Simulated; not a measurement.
Program: an electronic-structure code. Geometries: PBE0-D4/def2-TZVP. ΔE: electronic, gas phase. CCSD(T)/CBS adds triple-zeta CCSD(T) − MP2 to the extrapolated MP2 energy (def2 sets, frozen cores). Each species was taken in one conformer, which may not be the lowest.

Reaction (redistribution): `F[SiH](Cl)S[SiH2]Cl` + `BN[SiH](C)Cl` → `BN[SiH2]Cl` + `C[Si@@H](Cl)S[Si@@H](F)Cl`

`F[SiH](Cl)S[SiH2]Cl`:

Cartesian coordinates in Å:
```
F 1.460 1.245 -0.541
Si 0.172 1.602 0.317
Cl 0.698 1.455 2.273
S -1.422 0.312 -0.198
Si -0.384 -1.525 -0.534
Cl 0.452 -2.270 1.177
H -0.237 2.986 0.030
H 0.695 -1.351 -1.525
H -1.434 -2.454 -1.000
```

`BN[SiH](C)Cl`:

```xyz
12

B    -1.557    0.881   -0.774
N    -0.717   -0.192   -1.093
Si    0.644   -0.789   -0.195
C     0.845    0.094    1.415
Cl    2.347   -0.538   -1.334
H    -1.367    1.497    0.234
H    -2.458    1.165   -1.510
H    -0.915   -0.676   -1.959
H     0.502   -2.255   -0.031
H     1.004    1.162    1.260
H     1.711   -0.312    1.942
H    -0.039   -0.037    2.044
```

`BN[SiH2]Cl`:

Cartesian coordinates in Å:
```
B -1.114 1.096 0.242
N -0.116 0.191 0.633
Si 0.705 -0.917 -0.411
Cl 2.635 -0.305 -0.767
H -1.454 1.117 -0.905
H -1.608 1.820 1.057
H 0.162 0.200 1.605
H 0.809 -2.242 0.240
H -0.019 -0.961 -1.694
```

`C[Si@@H](Cl)S[Si@@H](F)Cl`:

```xyz
12

C    -0.638   -0.803    1.630
Si   -1.306    0.126    0.177
Cl   -0.991    2.140    0.467
S    -0.427   -0.502   -1.678
Si    1.456    0.439   -1.538
F     2.109    0.172   -0.110
Cl    2.648   -0.399   -2.955
H    -1.143   -0.481    2.544
H     0.434   -0.627    1.737
H    -0.803   -1.875    1.493
H    -2.757   -0.083   -0.024
H     1.417    1.894   -1.743
```

```tsv
species	MP2/CBS(def2) energy (Eh)
`F[SiH](Cl)S[SiH2]Cl`	-1997.20489
`BN[SiH](C)Cl`	-870.65767
`BN[SiH2]Cl`	-831.39329
`C[Si@@H](Cl)S[Si@@H](F)Cl`	-2036.47185
```

(1) Work out ΔE.

Largest T1 diagnostic among the species: 0.011.

Results:

(1) ΔE = (-831.39329) + (-2036.47185) − (-1997.20489) − (-870.65767) = -0.00258 Eh = -0.07 eV. CCSD(T)/CBS gives -0.06 eV.

Wall times of runs on species here (9 to 12 atoms): PBE0-D4/def2-TZVP relaxation (4 runs), 14 to 63 s each on 2 to 4 threads, plus one NVIDIA H100 GPU for 2 of the runs; PBE0-D4/def2-TZVP vibrational analysis, 60 s on 2 threads. They ran on AMD EPYC 7R13 or Arm Neoverse V1 (where recorded). Some hosts and some GPUs were shared, and the program was a development build.
